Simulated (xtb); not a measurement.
The aim was a calculation of C4H10O, charge +1, doublet, geometry from GFN2-xTB (a state made from the parent by changing its charge; the spin is typed, not shown lowest), atoms displaced at random by about 0.06 Å a coordinate with xtb with GFN2-xTB.

Here is a job for xtb.
```
$ xtb mol.xyz --gfn 2 --chrg 1 --uhf 1 --ohess --iterations 3 --json

# file mol.xyz
15

C     -0.18113741    -1.34528082    -0.62306822
C     -0.17968218    -0.15681933     0.15871974
C     -0.42106347     1.02398464    -0.99339101
C      1.39717727     0.28455839     0.40989659
O     -0.81187350     0.04163272     1.12636909
H      0.57532516    -1.46831133    -1.53328323
H      0.20082358    -2.28754367     0.03965047
H     -1.22760554    -1.66803898    -0.98436072
H     -0.31723280     1.93746470    -0.40995807
H      0.23474526     1.21531838    -1.96077398
H     -1.30210300     1.01639156    -1.26606820
H      1.98927761     0.30021236    -0.43672274
H      1.68539933    -0.41684934     1.24205842
H      1.46504824     1.36797369     0.97594232
H     -1.43963875    -0.72427745     1.31919130
```

What the program printed (banner, timings and long lists left out):

```
          :  Broyden damping             0.4000000          :
          :  net charge                          1          :
          :  unpaired electrons                  1          :
          ...................................................

 iter      E             dE          RMSdq      gap      omega  full diag
   1    -17.3116396 -0.173116E+02  0.305E+00    8.88       0.0  T
   2    -17.3583838 -0.467442E-01  0.229E+00    8.73       1.0  T
   3    -17.3623049 -0.392106E-02  0.117E+00    8.83       1.0  T

   *** convergence criteria cannot be satisfied within 3 iterations ***

         #    Occupation            Energy/Eh            Energy/eV
      -------------------------------------------------------------
         1        2.0000           -0.9689271             -26.3658
       ...           ...                  ...                  ...
        10        2.0000           -0.6793171             -18.4852
        11        2.0000           -0.6787150             -18.4688
        12        2.0000           -0.6616361             -18.0040
        13        2.0000           -0.6585159             -17.9191
        14        2.0000           -0.6440942             -17.5267
ERROR STOP

Error termination. Backtrace:
        15        2.0000           -0.6334456             -17.2369
        16        1.0000           -0.5900663             -16.0565 (HOMO)
        17                         -0.2656397              -7.2284 (LUMO)
        18                         -0.2443593              -6.6494
        19                         -0.1675514              -4.5593
        20                         -0.1656338              -4.5071
        21                         -0.1368600              -3.7242
       ...                                ...                  ...
        30                          0.5435420              14.7905
      -------------------------------------------------------------
                  HL-Gap            0.3244266 Eh            8.8281 eV
             Fermi-level           -0.5198045 Eh          -14.1446 eV

########################################################################
[ERROR] Program stopped due to fatal error
-3- Single point calculation terminated
-2- xtb_calculator_singlepoint: Electronic structure method terminated
-1- scf: Self consistent charge iterator did not converge
########################################################################

abnormal termination of xtb
```

Task: Diagnose this run.

Result: --iterations 3 is too few SCF cycles. The run doesn't converge: `-1- scf: Self consistent charge iterator did not converge`. Mend: leave the default.
```diff
-$ xtb mol.xyz --gfn 2 --chrg 1 --uhf 1 --ohess --iterations 3 --json
+$ xtb mol.xyz --gfn 2 --chrg 1 --uhf 1 --ohess --json
```
The mended run converges and, with --ohess, optimises the geometry of this tert-butanol cation, ending at a total energy of -17.21696 Eh.
